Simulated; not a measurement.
Ru(C5H4Me)(CO)2(vinyl) (C₁₀H₁₀O₂Ru). Total charge 0; triplet. Geometry PBE-D4/def2-SVP.

```xyz
23

Ru    0.5672    0.4122   -0.1198
C    -1.2810   -0.9615    1.1648
C    -1.3752   -2.4477    1.1478
C    -0.4815   -0.1701    2.0442
C    -0.6087    1.2113    1.6719
C    -1.4695    1.2731    0.5163
C    -1.8212   -0.0675    0.1705
H    -0.5897   -2.8685    0.4755
H    -2.3564   -2.7916    0.7671
H    -1.2137   -2.8785    2.1543
H     0.0940   -0.5504    2.8977
H    -0.1961    2.0688    2.2174
H    -1.8028    2.1852    0.0057
H    -2.4693   -0.3652   -0.6639
C     1.1806   -1.4194   -0.6520
O     1.9192   -2.0475   -1.3123
C     2.3089    0.8904    0.2530
O     3.4060    1.1790    0.5343
C     0.6240    1.1379   -1.9695
C     1.6820    1.5500   -2.7326
H    -0.3777    1.2023   -2.4492
H     2.7204    1.5190   -2.3627
H     1.5406    1.9386   -3.7582
```

In the def2 sets Ru takes a core potential, while STO-3G treats all electrons; there is no spin–orbit coupling. At HF/STO-3G the charge 0 triplet is spin-contaminated (final ⟨S²⟩ up to 2.56, 2.00 for a pure state). At PBE0-D4/def2-SVP a singlet of charge 0 lies 2.29 eV below the triplet, each at its own geometry.

Question: Estimate the α-spin orbital energies around the gap (eV) with HF/STO-3G, LDA (SPW92)/def2-SVP, PBE-D4/def2-SVP, r2SCAN-D4/def2-SVP, B97M-V/def2-SVP.

Answer: 
```tsv
orbital	HF/STO-3G	LDA (SPW92)/def2-SVP	PBE-D4/def2-SVP	r2SCAN-D4/def2-SVP	B97M-V/def2-SVP
HOMO−5	-8.94	-7.26	-7.08	-7.40	-7.40
HOMO−4	-8.67	-6.91	-6.72	-7.04	-7.02
HOMO−3	-8.37	-6.26	-6.10	-6.47	-6.60
HOMO−2	-7.37	-6.18	-5.99	-6.24	-6.24
HOMO−1	-6.84	-5.35	-5.24	-5.65	-5.57
HOMO	-4.60	-3.87	-3.76	-4.06	-4.00
LUMO	5.73	-2.08	-1.86	-1.81	-1.76
LUMO+1	5.97	-1.33	-1.15	-1.14	-1.09
LUMO+2	7.40	-1.08	-0.85	-0.70	-0.67
LUMO+3	7.96	-0.97	-0.75	-0.59	-0.56
LUMO+4	8.56	-0.84	-0.62	-0.50	-0.49
LUMO+5	9.27	-0.61	-0.40	-0.24	-0.20
β HOMO	-6.16	-5.96	-5.78	-6.01	-6.01
β LUMO	5.88	-4.73	-4.41	-4.25	-4.24
```

Time and hardware: 5 timed runs behind this (inputs of 23 atoms) took 5.5 to 57 s of wall time each (median 12 s), on 4 threads of Arm Neoverse V2. Of these: PBE-D4/def2-SVP single point, 12 s; r2SCAN-D4/def2-SVP single point, 31 s; B97M-V/def2-SVP single point, 57 s. Launch command: `dft run in.yaml --threads 4 --pin off --events-out ev --progress --plain --max-ram 6963MiB`. This isn't a like-for-like benchmark. The hosts were shared, so the times are rough. The program was a development build.
